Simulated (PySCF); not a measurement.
C₂H₆BF₃O, charge +1, doublet, at the geometry of the source list (a state made from the parent by changing its charge; the spin is typed, not shown lowest); CCSD/STO-3G run with PySCF.

The PySCF input:
```python
from pyscf import gto, scf, cc

mol = gto.M(
    atom='''
B    -0.84490000   -0.56930000    1.19510000
F    -0.12640000    0.22900000    2.01150000
F    -0.59430000   -1.87640000    1.32960000
F    -2.13210000   -0.22540000    1.07980000
C     1.11390000   -0.68050000   -0.54940000
O    -0.21590000   -0.20410000   -0.36920000
C    -0.34680000    1.18180000   -0.66980000
H     1.80810000   -0.16810000    0.12210000
H     1.10740000   -1.74470000   -0.32300000
H     1.40880000   -0.52090000   -1.58830000
H    -0.10490000    1.34040000   -1.72240000
H     0.31000000    1.78400000   -0.03640000
H    -1.38290000    1.45430000   -0.47960000
''',
    basis='sto-3g',
    charge=1,
    spin=1,
    verbose=4,
)

mf = scf.UHF(mol)
mf.kernel()

mycc = cc.CCSD(mf)
mycc.kernel()
print('E(CCSD) = %.10f' % mycc.e_tot)
mf.analyze()
```

**Question.** Write the output that PySCF gives for this input, abridged.

**Answer.** 
```
PySCF version 2.14.0

[INPUT] verbose = 4
[INPUT] num. atoms = 13
[INPUT] num. electrons = 57
[INPUT] charge = 1
[INPUT] spin (= nelec alpha-beta = 2S) = 1
[INPUT] symmetry False subgroup None
[INPUT] Mole.unit = angstrom
[INPUT] Symbol           X                Y                Z      unit          X                Y                Z       unit  Magmom
[...]
nuclear repulsion = 351.375981681705
number of shells = 27
number of NR pGTOs = 123
number of NR cGTOs = 41
basis = sto-3g
ecp = {}

******** <class 'pyscf.scf.uhf.UHF'> ********
method = UHF
initial guess = minao
damping factor = 0
level_shift factor = 0
DIIS = <class 'pyscf.scf.diis.CDIIS'>
diis_start_cycle = 1
diis_space = 8
diis_damp = 0
SCF conv_tol = 1e-09
SCF conv_tol_grad = None
SCF max_cycles = 50
direct_scf = True
direct_scf_tol = 1e-13
number electrons alpha = 29  beta = 28
Set gradient conv threshold to 3.16228e-05
init E= -471.70593826692

cycle= 1 E= -470.211376549691  delta_E= 1.49  |g|= 0.526  |ddm|= 2.95
cycle= 2 E= -470.437028694721  delta_E= -0.226  |g|= 0.148  |ddm|= 0.943
cycle= 3 E= -470.461296302058  delta_E= -0.0243  |g|= 0.072  |ddm|= 0.212
cycle= 4 E= -470.471190813721  delta_E= -0.00989  |g|= 0.0327  |ddm|= 0.156
cycle= 5 E= -470.474020870335  delta_E= -0.00283  |g|= 0.0141  |ddm|= 0.0853
cycle= 6 E= -470.47453843881  delta_E= -0.000518  |g|= 0.00375  |ddm|= 0.0497
cycle= 7 E= -470.474577285469  delta_E= -3.88e-05  |g|= 0.00167  |ddm|= 0.0138
cycle= 8 E= -470.47458918324  delta_E= -1.19e-05  |g|= 0.000861  |ddm|= 0.00925
cycle= 9 E= -470.474592164587  delta_E= -2.98e-06  |g|= 0.000599  |ddm|= 0.00389
cycle= 10 E= -470.474594392099  delta_E= -2.23e-06  |g|= 0.000437  |ddm|= 0.0039
cycle= 11 E= -470.474596210392  delta_E= -1.82e-06  |g|= 0.000271  |ddm|= 0.00498
cycle= 12 E= -470.474596869136  delta_E= -6.59e-07  |g|= 0.000167  |ddm|= 0.00279
cycle= 13 E= -470.474597162739  delta_E= -2.94e-07  |g|= 8.05e-05  |ddm|= 0.00229
cycle= 14 E= -470.474597215084  delta_E= -5.23e-08  |g|= 3.76e-05  |ddm|= 0.000967
cycle= 15 E= -470.474597222982  delta_E= -7.9e-09  |g|= 1.85e-05  |ddm|= 0.00033
cycle= 16 E= -470.474597224825  delta_E= -1.84e-09  |g|= 6.97e-06  |ddm|= 0.000148
cycle= 17 E= -470.474597225068  delta_E= -2.43e-10  |g|= 3.06e-06  |ddm|= 5.83e-05
Extra cycle  E= -470.47459722509  delta_E= -2.26e-11  |g|= 1.98e-06  |ddm|= 7.52e-06
converged SCF energy = -470.47459722509  <S^2> = 0.76305055  2S+1 = 2.0130083

******** <class 'pyscf.cc.uccsd.UCCSD'> ********
CC2 = 0
CCSD nocc = (np.int64(29), np.int64(28)), nmo = (41, 41)
max_cycle = 50
direct = 0
conv_tol = 1e-07
conv_tol_normt = 1e-06
diis_space = 6
diis_start_cycle = 0
diis_start_energy_diff = 1e+09
Init t2, MP2 energy = -0.239241615268465
Init E_corr(UCCSD) = -0.239241615274485
cycle = 1  E_corr(UCCSD) = -0.272281436953061  dE = -0.0330398217  norm(t1,t2) = 0.123698
cycle = 2  E_corr(UCCSD) = -0.291221518996818  dE = -0.018940082  norm(t1,t2) = 0.0520323
cycle = 3  E_corr(UCCSD) = -0.296415213470999  dE = -0.00519369447  norm(t1,t2) = 0.0410505
cycle = 4  E_corr(UCCSD) = -0.304617124372771  dE = -0.0082019109  norm(t1,t2) = 0.0297833
cycle = 5  E_corr(UCCSD) = -0.305274826524796  dE = -0.000657702152  norm(t1,t2) = 0.0227356
cycle = 6  E_corr(UCCSD) = -0.305792639948974  dE = -0.000517813424  norm(t1,t2) = 0.0163935
cycle = 7  E_corr(UCCSD) = -0.307404649790343  dE = -0.00161200984  norm(t1,t2) = 0.0123782
cycle = 8  E_corr(UCCSD) = -0.308021902720546  dE = -0.00061725293  norm(t1,t2) = 0.00771504
cycle = 9  E_corr(UCCSD) = -0.308221136549366  dE = -0.000199233829  norm(t1,t2) = 0.00623417
cycle = 10  E_corr(UCCSD) = -0.308360160372357  dE = -0.000139023823  norm(t1,t2) = 0.00547265
cycle = 11  E_corr(UCCSD) = -0.308494811822723  dE = -0.00013465145  norm(t1,t2) = 0.00498773
cycle = 12  E_corr(UCCSD) = -0.308536480513496  dE = -4.16686908e-05  norm(t1,t2) = 0.00465953
cycle = 13  E_corr(UCCSD) = -0.308808795191983  dE = -0.000272314678  norm(t1,t2) = 0.00424693
cycle = 14  E_corr(UCCSD) = -0.309038169378243  dE = -0.000229374186  norm(t1,t2) = 0.00366079
cycle = 15  E_corr(UCCSD) = -0.309184062623068  dE = -0.000145893245  norm(t1,t2) = 0.00239667
cycle = 16  E_corr(UCCSD) = -0.309236138260245  dE = -5.20756372e-05  norm(t1,t2) = 0.00153101
cycle = 17  E_corr(UCCSD) = -0.309308030787593  dE = -7.18925273e-05  norm(t1,t2) = 0.00117319
cycle = 18  E_corr(UCCSD) = -0.3092951874651  dE = 1.28433225e-05  norm(t1,t2) = 0.00108983
cycle = 19  E_corr(UCCSD) = -0.309268881619045  dE = 2.63058461e-05  norm(t1,t2) = 0.00106273
cycle = 20  E_corr(UCCSD) = -0.309305364331585  dE = -3.64827125e-05  norm(t1,t2) = 0.0010703
cycle = 21  E_corr(UCCSD) = -0.309324714721604  dE = -1.935039e-05  norm(t1,t2) = 0.00103454
cycle = 22  E_corr(UCCSD) = -0.309321541843452  dE = 3.17287815e-06  norm(t1,t2) = 0.00107667
cycle = 23  E_corr(UCCSD) = -0.309322585860626  dE = -1.04401717e-06  norm(t1,t2) = 0.00106717
cycle = 24  E_corr(UCCSD) = -0.309317274988966  dE = 5.31087166e-06  norm(t1,t2) = 0.00106593
cycle = 25  E_corr(UCCSD) = -0.309334644787902  dE = -1.73697989e-05  norm(t1,t2) = 0.00105008
cycle = 26  E_corr(UCCSD) = -0.309310253086165  dE = 2.43917017e-05  norm(t1,t2) = 0.000922672
cycle = 27  E_corr(UCCSD) = -0.309276863072816  dE = 3.33900133e-05  norm(t1,t2) = 0.000740828
cycle = 28  E_corr(UCCSD) = -0.309273118450697  dE = 3.74462212e-06  norm(t1,t2) = 0.000585278
cycle = 29  E_corr(UCCSD) = -0.309280899336195  dE = -7.7808855e-06  norm(t1,t2) = 0.000491402
cycle = 30  E_corr(UCCSD) = -0.309285666492426  dE = -4.76715623e-06  norm(t1,t2) = 0.00048166
cycle = 31  E_corr(UCCSD) = -0.309289791125654  dE = -4.12463323e-06  norm(t1,t2) = 0.000466902
cycle = 32  E_corr(UCCSD) = -0.309289659128323  dE = 1.31997331e-07  norm(t1,t2) = 0.000467376
cycle = 33  E_corr(UCCSD) = -0.309293520508588  dE = -3.86138027e-06  norm(t1,t2) = 0.000468882
cycle = 34  E_corr(UCCSD) = -0.309294582368663  dE = -1.06186007e-06  norm(t1,t2) = 0.00046446
cycle = 35  E_corr(UCCSD) = -0.30930033039778  dE = -5.74802912e-06  norm(t1,t2) = 0.000462773
cycle = 36  E_corr(UCCSD) = -0.309301494685861  dE = -1.16428808e-06  norm(t1,t2) = 0.000455289
cycle = 37  E_corr(UCCSD) = -0.309304153638629  dE = -2.65895277e-06  norm(t1,t2) = 0.000445073
cycle = 38  E_corr(UCCSD) = -0.309309764339008  dE = -5.61070038e-06  norm(t1,t2) = 0.000435695
cycle = 39  E_corr(UCCSD) = -0.309314104678893  dE = -4.34033988e-06  norm(t1,t2) = 0.000419579
cycle = 40  E_corr(UCCSD) = -0.309317302227907  dE = -3.19754901e-06  norm(t1,t2) = 0.000414649
cycle = 41  E_corr(UCCSD) = -0.309321100602177  dE = -3.79837427e-06  norm(t1,t2) = 0.000411904
cycle = 42  E_corr(UCCSD) = -0.309326386798164  dE = -5.28619599e-06  norm(t1,t2) = 0.000405638
cycle = 43  E_corr(UCCSD) = -0.309333568168051  dE = -7.18136989e-06  norm(t1,t2) = 0.000393368
cycle = 44  E_corr(UCCSD) = -0.309334026434422  dE = -4.58266371e-07  norm(t1,t2) = 0.000375006
cycle = 45  E_corr(UCCSD) = -0.309336651741944  dE = -2.62530752e-06  norm(t1,t2) = 0.000365037
cycle = 46  E_corr(UCCSD) = -0.309333636745797  dE = 3.01499615e-06  norm(t1,t2) = 0.000351558
cycle = 47  E_corr(UCCSD) = -0.309331543831697  dE = 2.0929141e-06  norm(t1,t2) = 0.000336215
cycle = 48  E_corr(UCCSD) = -0.309327666719461  dE = 3.87711224e-06  norm(t1,t2) = 0.000326483
cycle = 49  E_corr(UCCSD) = -0.309318753935496  dE = 8.91278396e-06  norm(t1,t2) = 0.000318686
cycle = 50  E_corr(UCCSD) = -0.309308613608525  dE = 1.0140327e-05  norm(t1,t2) = 0.000302765
UCCSD not converged
E(UCCSD) = -470.7839058386989  E_corr = -0.3093086136085249
E(CCSD) = -470.7839058387
**** SCF Summaries ****
Total Energy =                        -470.474597225090349
Nuclear Repulsion Energy =             351.375981681704786
One-electron Energy =                -1341.246177177936943
Two-electron Energy =                  519.395598271141807
Two-electron Coulomb Energy =          574.516465168193690
DFT Exchange-Correlation Energy =      -55.120866897051883
**** MO energy ****
                             alpha | beta                alpha | beta
[...]
To work with the spin densities directly, `use mulliken_meta_spin()` only printing them here.

 ** Mulliken spin pop alpha/beta on meta-lowdin orthogonal AOs **
 ** Mulliken Spin Density (per AO)  **
spin_pop of  0 B 1s       -0.00001
spin_pop of  0 B 2s       -0.01930
spin_pop of  0 B 2px      -0.01794
spin_pop of  0 B 2py      -0.01285
spin_pop of  0 B 2pz      -0.01741
spin_pop of  1 F 1s       -0.00000
spin_pop of  1 F 2s       -0.00147
spin_pop of  1 F 2px       0.00014
spin_pop of  1 F 2py       0.00333
spin_pop of  1 F 2pz       0.09755
spin_pop of  2 F 1s       -0.00000
spin_pop of  2 F 2s       -0.00002
spin_pop of  2 F 2px       0.00110
spin_pop of  2 F 2py       0.00469
spin_pop of  2 F 2pz       0.01812
spin_pop of  3 F 1s       -0.00000
spin_pop of  3 F 2s        0.00001
spin_pop of  3 F 2px       0.00513
spin_pop of  3 F 2py      -0.00029
spin_pop of  3 F 2pz       0.01329
spin_pop of  4 C 1s        0.00000
spin_pop of  4 C 2s       -0.01180
spin_pop of  4 C 2px      -0.03912
spin_pop of  4 C 2py      -0.01215
spin_pop of  4 C 2pz      -0.01431
spin_pop of  5 O 1s       -0.00001
spin_pop of  5 O 2s        0.03020
spin_pop of  5 O 2px       0.09971
spin_pop of  5 O 2py       0.10371
spin_pop of  5 O 2pz       0.69754
spin_pop of  6 C 1s        0.00000
spin_pop of  6 C 2s       -0.01171
spin_pop of  6 C 2px      -0.00886
spin_pop of  6 C 2py      -0.04103
spin_pop of  6 C 2pz      -0.01553
spin_pop of  7 H 1s        0.04246
spin_pop of  8 H 1s        0.00382
spin_pop of  9 H 1s        0.02882
spin_pop of  10 H 1s        0.03024
spin_pop of  11 H 1s        0.04049
spin_pop of  12 H 1s        0.00343
 ** Mulliken Spin Density (per atom)  **
spin density of  0 B =     -0.06751
spin density of  1 F =      0.09956
spin density of  2 F =      0.02390
spin density of  3 F =      0.01814
spin density of  4 C =     -0.07738
spin density of  5 O =      0.93116
spin density of  6 C =     -0.07713
spin density of  7 H =      0.04246
spin density of  8 H =      0.00382
spin density of  9 H =      0.02882
spin density of  10 H =      0.03024
spin density of  11 H =      0.04049
spin density of  12 H =      0.00343
 ** Mulliken pop alpha/beta on meta-lowdin orthogonal AOs **
 ** Mulliken pop       alpha | beta **
In total            29.00000 | 28.00000
 ** Mulliken atomic charges   ( Nelec_alpha | Nelec_beta ) **
charge of  0B =      0.26016  (     2.33616      2.40367 )
charge of  1F =     -0.11227  (     4.60591      4.50635 )
charge of  2F =     -0.12780  (     4.57585      4.55195 )
charge of  3F =     -0.13022  (     4.57418      4.55604 )
charge of  4C =      0.01596  (     2.95333      3.03071 )
charge of  5O =      0.28624  (     4.32246      3.39130 )
charge of  6C =      0.01607  (     2.95340      3.03053 )
charge of  7H =      0.13749  (     0.45249      0.41003 )
charge of  8H =      0.13290  (     0.43546      0.43164 )
charge of  9H =      0.12565  (     0.45159      0.42276 )
charge of  10H =      0.12671  (     0.45177      0.42152 )
charge of  11H =      0.13693  (     0.45178      0.41129 )
charge of  12H =      0.13218  (     0.43562      0.43219 )

WARN: System has nonzero charge 1; the dipole moment is origin-dependent.
Location of origin: [0. 0. 0.]

Dipole moment(X, Y, Z, Debye):  2.82766,  1.81398, -4.55100
```

The run did not converge; its last values are not results.
